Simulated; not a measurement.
Values are calculated unless marked as measured or tabulated.
Species: the cerium ion Ce4+. Configuration: [Kr] 4d10 5s2 5p5 4f1 (not the ground configuration).

Code: a radial shooting solver on a logarithmic mesh with Libxc functionals. Model: Dirac Kohn-Sham, exchange-only LDA, spin-unpolarised, spherical densities, finite nucleus; open shells fill j = l - 1/2 first; Fermi nuclear charge, rms radius 4.8771 fm.

Energy parts (hartree):
total: -8849.5108
kinetic: 9495.6583
electron-nucleus: -21496.0682
Hartree: 3347.6472
exchange: -196.7482

Orbitals (lengths in bohr, moments of r in powers of bohr; <r^-3> diverges for s and p1/2):
orbital  occ.  eigenvalue (hartree)      <r^2>      <r>  <r^-3>   <1/r>
1s1/2       2             -1478.257  0.0008221  0.02459       -   63.28
2s1/2       2             -237.7492    0.01302   0.1048       -   14.92
2p1/2       2             -224.6573   0.009542  0.08798       -   14.91
2p3/2       4             -208.2670    0.01080  0.09418    7081   13.50
3s1/2       2             -52.21617    0.08888   0.2787       -   5.380
3p1/2       2             -46.65715    0.08369   0.2683       -   5.298
3p3/2       4             -43.43805    0.09125   0.2805    1428   4.947
3d3/2       4             -33.67634    0.07466   0.2515   234.3   4.815
3d5/2       6             -32.98426    0.07681   0.2553   213.1   4.726
4s1/2       2             -11.60528     0.4590   0.6376       -   2.236
4p1/2       2              -9.54028     0.4899   0.6561       -   2.133
4p3/2       4              -8.84347     0.5317   0.6837   309.8   2.016
4d3/2       4              -5.44548     0.6325   0.7385   42.19   1.799
4d5/2       6              -5.32334     0.6491   0.7482   38.00   1.770
4f5/2       1              -1.51136      1.313    1.021   4.601   1.262
4f7/2       0              -1.49826      1.334    1.028   4.486   1.252
5s1/2       2              -2.76350      2.455    1.481       -  0.9012
5p1/2       2              -2.17203      2.983    1.629       -  0.8109
5p3/2       3              -2.05736      3.230    1.696   51.00  0.7729

The highest occupied level is 4f5/2 at -41.126 eV. Summed over all electrons, <r^2> = 33.89 bohr^2, which gives a Langevin (diamagnetic) susceptibility term of -26.8 x 10^-6 cm^3/mol. The density falls to 0.001 e/bohr^3 at r = 3.32 bohr. The electron density at the nucleus is 3.814e+05 e/bohr^3.

Run time: the calculation behind this needed 0.13 s of wall time on one thread (processor not recorded).
